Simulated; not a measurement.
Reactions of C2H2BFO, SMILES `C#CB(O)F`.

Isolated molecules relaxed with PBE0-D4/def2-TZVP; ΔE leaves out vibrations. CBS: MP2 limit from def2 TZ/QZ plus the TZ coupled-cluster correction, frozen cores. This one scheme is used for every species. Functionals use def2-TZVPP. B3LYP here is the variant with VWN-RPA as its local correlation; programs differ in this. Elements past krypton have def2 core potentials. For Ga, Ge, Sn outer-core shells are correlated without core-valence functions, which leaves a few kJ/mol of doubt a bond. Scalar relativity is left out up to krypton. Each species was taken in one conformer, which may not be the lowest.

```json
{"reaction": "`C#CB(O)F` + H₂ → `C#CBF` + H₂O", "CCSD(T)/CBS(def2) (kJ/mol)": "?"}
{"reaction": "`C#CB(O)F` + `[SiH3][GeH2][GaH2]` → `O[B](F)[GeH2][SiH3]` + `C#[C][GaH2]`", "CCSD(T)/CBS(def2) (kJ/mol)": "50"}
{"reaction": "`C#CB(O)F` + H–F → `OB(F)F` + `C#C`", "CCSD(T)/CBS(def2) (kJ/mol)": "-93"}
{"reaction": "`C#CB(O)F` + H₂ → `OBF` + `C#C`", "CCSD(T)/CBS(def2) (kJ/mol)": "20"}
{"reaction": "`C#CB(O)F` + `N[SiH2]CF` → `OB(F)CF` + `C#C[SiH2]N`", "CCSD(T)/CBS(def2) (kJ/mol)": "-23"}
{"reaction": "`C#CB(O)F` + `C[Si](F)(Cl)C#N` → `C#CB(F)F` + `C[Si](O)(Cl)C#N`", "CCSD(T)/CBS(def2) (kJ/mol)": "?"}
{"reaction": "`C#CB(O)F` + `C=[C](F)[SnH2][CH3]` → `C=C(F)B(O)F` + `C#[C][SnH2][CH3]`", "CCSD(T)/CBS(def2) (kJ/mol)": "-13"}
{"reaction": "`C#CB(O)F` + `B[SiH](C)N=C` → `C=NB(O)F` + `B[SiH](C)C#C`", "CCSD(T)/CBS(def2) (kJ/mol)": "-16"}
{"reaction": "`C#CB(O)F` + `OC([SiH3])Cl` → `OB(F)[SiH3]` + `C#CC(O)Cl`", "CCSD(T)/CBS(def2) (kJ/mol)": "79"}
{"reaction": "`C#CB(O)F` + `[NH2][GeH3]` → `OB(F)[NH][GeH3]` + `C#C`", "CCSD(T)/CBS(def2) (kJ/mol)": "?"}
```

Q: Fill in the missing values. (Best estimate.)

A: Computed: `C#CB(O)F` + H₂ → `C#CBF` + H₂O: +120.1 kJ/mol; `C#CB(O)F` + `C[Si](F)(Cl)C#N` → `C#CB(F)F` + `C[Si](O)(Cl)C#N`: +24.2 kJ/mol; `C#CB(O)F` + `[NH2][GeH3]` → `OB(F)[NH][GeH3]` + `C#C`: -70.8 kJ/mol.

Largest T1 diagnostic: 0.015, for `C#CBF`.

Wall-clock times of runs on species here (2 to 13 atoms): PBE0-D4/def2-TZVPP single point (28 runs), 0.05 to 8.1 s each on 2 to 4 threads; PBE0-D4/def2-TZVP vibrational analysis (21 runs), 0.15 s to 2.8 min each on 2 to 4 threads, plus one NVIDIA H100 GPU for 2 of the runs. They ran on various AMD EPYC, Arm Neoverse and Intel Xeon processors (where recorded). Some hosts and some GPUs were shared with other jobs. The program was a development build.
